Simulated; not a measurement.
Program: an electronic-structure code. Geometries: PBE0-D4/def2-TZVP. ΔE: electronic, gas phase. CCSD(T)/CBS adds triple-zeta CCSD(T) − MP2 to the extrapolated MP2 energy (def2 sets, frozen cores). DFT in def2-TZVPP. B3LYP here is the variant with VWN-RPA as its local correlation; programs differ in this. One conformer a species, not always the lowest.

Reaction (redistribution): `BC(B)(C)F` + `[SiH3]OCCS` → `BOCCS` + `BC(C)(F)[SiH3]`

```csv
level,ΔE (kJ/mol)
B3LYP,-55.6
CCSD/CBS(def2),-49.7
```

Problem. What does CCSD(T)/CBS give? (Estimate.)

Solution. The program gave: -50.8 kJ/mol. The listed levels differ from it by -4.8, 1.1 kJ/mol.

Largest T1 diagnostic among the species: 0.013.

From PBE to PBE0 (25 % exact exchange), in def2-TZVPP and without D4, ΔE moves by +5.9 kJ/mol.

CCSD(T)/CBS has its own doubt, a few kJ/mol and more with outer-core shells, so smaller differences from it don't rank the levels.

Wall-clock times of runs on species here: PBE0-D4/def2-TZVP vibrational analysis (3 runs), 74 s to 4.7 min each. They ran on 4 threads of AMD EPYC 9R45 (where recorded). Some shared hosts; development build.
